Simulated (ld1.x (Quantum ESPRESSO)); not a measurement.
# Configuration tests for Li (Z = 3) (RRKJ)

```
Element                 : lithium (Li)
Generator               : ld1.x (Quantum ESPRESSO) 7.5
Type                    : norm-conserving RRKJ (Kleinman–Bylander form)
Functional              : PBE
Relativity              : non-relativistic
Frozen core             : none
Valence charge          : 3
Reference configuration : 1s2 2s1 2p0
Partial waves           : 2p (bound, empty): rc 4.20 bohr; 1s (bound): rc 0.55 bohr
Local potential         : the s channel
Core correction         : none
```

Occupied shells without a wave of their own: 2s. They enter only through the test configuration that unscreens the potential.

Energies are relative to the spin-unpolarised reference configuration 1s2 2s1 2p0; without spin polarisation the order of configurations can differ from experiment.

```csv
valence configuration,charge,ΔE all-electron (eV),error AE − PS (meV)
1s2 2s0 2p0,+1,5.296,+6.1
1s2 2s0.5 2p0,+0.5,2.049,+2.3
1s2 2s0 2p1,0,1.787,+20
1s1 2s1 2p0,+1,68.402,+44
```

Levels in the configuration 1s2 2s0 2p1:

```tsv
level	all-electron (eV)	pseudo (eV)
1s	-53.354	-52.790
2p	-1.564	-1.528
```

The calculation behind this took 0.6 s on one thread (processor not recorded).
